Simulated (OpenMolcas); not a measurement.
V3+ with 6 ligands (cyanide (C-bound)) in octahedral coordination (Oh). A charge of +0.5 e stands 2.6 Å behind each ligand. Ligand basis ANO-RCC-VDZP.

```json
{"Program": "OpenMolcas 26.06", "Method": "CASSCF", "Basis": "ANO-RCC-VDZP [5s4p2d1f]", "Scalar Hamiltonian": "DKH2, point nucleus", "Active space": "2 electrons in 5 orbitals (3d)", "State averaging": "2S+1 = 3 even, 10 roots; 2S+1 = 1 even, 15 roots", "Spin-orbit coupling": "state interaction with AMFI integrals over the reference wave functions"}
```

All ligands move together. At R = 2.02 Å the first state of the same spin is 28286 cm-1, and at R = 2.14 Å it is 20604 cm-1.

Problem. A third run gives 37083 cm-1. What distance was it run at?

Solution. With a power law R^-n the two known points give n = -ln(20604 / 28286) / ln(2.14 / 2.02) = 5.49. Then R = 2.02 × (28286 / 37083)^(1/5.49) = 1.923 Å. The run was at 1.92 Å, so the estimate is off by +0.003 Å.

An orbital triplet at a regular site is open to Jahn-Teller coupling, which can distort the site and quench the lowest spin-orbit gaps and is left out. Without dynamic correlation the repulsion within the d shell is too large (B by tens of per cent), so at a given field states of lower spin stand too high. Ligand-to-metal charge-transfer states are missing. With cyanide B can be far above the real value. With no ligand orbital active B as a rule stays too high, so bands that hang on it stand too high and its fall with covalency is understated. No π* orbital is active, which lowers the field, and the bond length is a model value, so 10Dq can be off either way by tens of per cent, and charge-transfer states below the high d-d states are missing. The least metal-like active orbital is 79 % on the metal (Löwdin) and no ligand orbital is active, so the numbers are rough (holds for R = 1.92). The least metal-like active orbital is 82 % on the metal (Löwdin) and no ligand orbital is active, so the numbers are rough (holds for R = 2.02). The least metal-like active orbital is 85 % on the metal (Löwdin) and no ligand orbital is active, so the numbers are rough (holds for R = 2.14). No measured value stands beside these numbers; the geometry is a model, was not optimised and need not be the one that this ion takes.

Time and hardware: 3 timed runs behind this (inputs of 13 atoms) took 42 to 66 s of wall time each, on one thread of Arm Neoverse V1 or Intel Xeon Platinum 8488C (Sapphire Rapids). Launch command: `OMP_NUM_THREADS=1 MOLCAS_MEM=2457 MOLCAS_PROJECT=a pymolcas a.inp > a.log`. The hosts were shared with other jobs, which can slow a run.
